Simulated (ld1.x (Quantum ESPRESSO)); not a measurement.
## Plane-wave convergence, PAW potential for protactinium

ld1.x (Quantum ESPRESSO) 7.5 input, shortened:

```
&input
   title='Pa', zed=91., rel=1, dft='WC', iswitch=3,
   config='[Rn] 5f2 6d1 7s2 7p0'
 /
 &inputp
   pseudotype=3, lpaw=.true., tm=.true., lloc=-2, rcloc=4.00,
   nlcc=.false.,
   which_augfun='BESSEL', rmatch_augfun=1.80
 /
8
6S  1  0   2.00   0.00  2.25  2.50  0.0
7S  2  0   2.00   0.00  2.25  2.50  0.0
6P  2  1   6.00   0.00  3.10  3.75  0.0
7P  3  1   0.00   0.00  3.10  3.75  0.0
6D  3  2   1.00   0.00  3.85  4.75  0.0
6D  3  2   0.00   0.35  3.85  4.75  0.0
5F  4  3   2.00   0.00  1.60  1.95  0.0
5F  4  3   0.00   0.20  1.60  1.95  0.0
 &test
   configts(1)='5f2 6s2 6p6 6d1 7s2 7p0'
 /
```

The pseudo-atom Hamiltonian at the reference potential is diagonalised in spherical Bessel functions j_l(qr) that vanish at 20 bohr, with q² up to the cutoff. All-electron valence levels (Ry): 6s -3.3589, 7s -0.3086, 6p -1.6458, 7p -0.0823, 6d -0.1753, 5f -0.1721.

**Question.** How do the lowest levels (Ry) of each channel move with the cutoff, and are there ghosts?

**Answer.**

```csv
cutoff (Ry),s #1,s #2,s #3,p #1,p #2,p #3,d #1,f #1,f #2,Σ f·Δε (mRy)
8,-3.3565,-0.2883,0.0039,-1.6457,-0.0732,0.0536,-0.1753,0.0939,0.1995,578.8
10,-3.3584,-0.3004,0.0023,-1.6458,-0.0814,0.0504,-0.1753,0.0938,0.1984,549.8
15,-3.3587,-0.3081,0.0013,-1.6458,-0.0821,0.0502,-0.1753,0.0930,0.1832,532.0
18,-3.3589,-0.3086,0.0013,-1.6458,-0.0822,0.0501,-0.1753,0.0869,0.1165,518.3
21,-3.3589,-0.3086,0.0013,-1.6458,-0.0822,0.0501,-0.1753,-0.0103,0.0958,323.9
30,-3.3589,-0.3086,0.0012,-1.6458,-0.0822,0.0501,-0.1753,-0.1633,0.0948,17.7
35,-3.3590,-0.3086,0.0012,-1.6458,-0.0822,0.0501,-0.1753,-0.1709,0.0948,2.5
40,-3.3590,-0.3087,0.0012,-1.6458,-0.0823,0.0501,-0.1753,-0.1712,0.0948,1.8
45,-3.3590,-0.3087,0.0012,-1.6458,-0.0823,0.0501,-0.1753,-0.1714,0.0948,1.5
55,-3.3590,-0.3087,0.0012,-1.6458,-0.0823,0.0501,-0.1753,-0.1719,0.0948,0.4
60,-3.3590,-0.3087,0.0012,-1.6458,-0.0823,0.0501,-0.1753,-0.1720,0.0948,0.2
400,-3.3590,-0.3087,0.0012,-1.6458,-0.0823,0.0501,-0.1753,-0.1721,0.0948,0.0
```

Result: no extra level below or beside the all-electron valence levels (s, p, d, f tested); 10 mRy is reached at 35 Ry and 1 mRy at 50 Ry.

Test run stopped at test 4 of 7 (negative rho), 3 before it not solved.

Timing: the run behind this took 3.8 s (wall time) on one thread (processor not recorded).
